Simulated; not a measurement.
The same redistribution along the group B, Al, Ga, In.

Computed with an electronic-structure code on PBE0-D4/def2-TZVP structures; ΔE is electronic, products minus reactants. CCSD(T)/CBS adds triple-zeta CCSD(T) − MP2 to the extrapolated MP2 energy (def2 sets, frozen cores). DFT in def2-TZVPP. Elements past krypton have def2 core potentials. For Ga, Ge, In outer-core shells are correlated without core-valence functions, which leaves a few kJ/mol of doubt a bond. Scalar relativity is left out up to krypton. One conformer a species, not always the lowest.

```tsv
reaction	CCSD(T)/CBS(def2) (eV)
`SB(Cl)Cl` + `C[O][Ge][O]C` → `COB(Cl)Cl` + `C[O][Ge][SH]`	?
`[SH][Al]([Cl])[Cl]` + `C[O][Ge][O]C` → `C[O][Al]([Cl])[Cl]` + `C[O][Ge][SH]`	-0.18
`[SH][Ga]([Cl])[Cl]` + `C[O][Ge][O]C` → `C[O][Ga]([Cl])[Cl]` + `C[O][Ge][SH]`	0.41
`[SH][In]([Cl])[Cl]` + `C[O][Ge][O]C` → `C[O][In]([Cl])[Cl]` + `C[O][Ge][SH]`	0.74
```

(1) Fill in the missing values. (An estimate is asked.)

Largest T1 diagnostic: 0.015, for `C[O][Ge][SH]`.

Results:

(1) The program gave: `SB(Cl)Cl` + `C[O][Ge][O]C` → `COB(Cl)Cl` + `C[O][Ge][SH]`: -0.68 eV.

Wall-clock times of runs on species here (5 to 11 atoms): PBE0-D4/def2-TZVPP single point (10 runs), 1.6 to 5.5 s each; PBE0-D4/def2-TZVP vibrational analysis (10 runs), 32 s to 2.5 min each. They ran on 2 to 4 threads of various Arm Neoverse and Intel Xeon processors (where recorded). Some hosts were shared, and the program was a development build.
